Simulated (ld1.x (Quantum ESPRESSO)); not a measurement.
**How hard is this Tb RRKJ potential?**

* Element: Tb (Z = 65)
* Generator: ld1.x (Quantum ESPRESSO) 7.5
* Type: norm-conserving RRKJ (Kleinman–Bylander form)
* Functional: PBEsol
* Relativity: scalar-relativistic
* Frozen core: [Kr] 4d10
* Valence charge: 19
* Reference configuration: 4f9 5s2 5p6 5d0 6s2 6p0
* Partial waves: 5s (bound): rc 1.90 bohr; 5p (bound): rc 1.85 bohr; 5d (bound, empty): rc 3.10 bohr; 4f (bound): rc 1.35 bohr
* Local potential: all-electron potential smoothed inside 1.70 bohr (lloc = -2)
* Core correction: none

Occupied shells without a wave of their own: 6s. They enter only through the test configuration that unscreens the potential.

The pseudo-atom Hamiltonian at the reference potential is diagonalised in spherical Bessel functions j_l(qr) that vanish at 20 bohr, with q² up to the cutoff. All-electron valence levels (Ry): 5s -3.4928, 6s -0.2736, 5p -1.8267, 6p -0.0848, 5d -0.0969, 4f -0.2258.

Task: How do the lowest levels (Ry) of each channel move with the cutoff, and are there ghosts?

Result:

```tsv
cutoff (Ry)	s #1	s #2	s #3	p #1	p #2	d #1	d #2	f #1	Σ f·Δε (mRy)
8	-3.1731	-0.2363	0.0104	-1.7112	-0.0767	-0.0725	0.0566	0.0958	4294.9
18	-3.4455	-0.2642	0.0058	-1.7751	-0.0815	-0.0969	0.0533	0.0957	3311.1
30	-3.4918	-0.2706	0.0047	-1.8197	-0.0842	-0.0969	0.0533	0.0957	2938.2
50	-3.4927	-0.2707	0.0047	-1.8266	-0.0846	-0.0969	0.0533	0.0957	2894.9
80	-3.4928	-0.2707	0.0047	-1.8267	-0.0846	-0.0969	0.0533	0.0955	2892.1
120	-3.4928	-0.2707	0.0047	-1.8268	-0.0846	-0.0969	0.0533	-0.2229	25.8
180	-3.4928	-0.2707	0.0047	-1.8268	-0.0846	-0.0969	0.0533	-0.2255	2.3
300	-3.4928	-0.2707	0.0047	-1.8268	-0.0846	-0.0969	0.0533	-0.2258	0.2
400	-3.4928	-0.2707	0.0047	-1.8268	-0.0846	-0.0969	0.0533	-0.2258	0.0
```

Result: no extra level below or beside the all-electron valence levels (s, p, d, f tested); 10 mRy is reached at 160 Ry and 1 mRy at 230 Ry.

No test is counted, since the test run did not reproduce the reference configuration.

Run time: the calculation behind this took 11 s on one thread (processor not recorded).
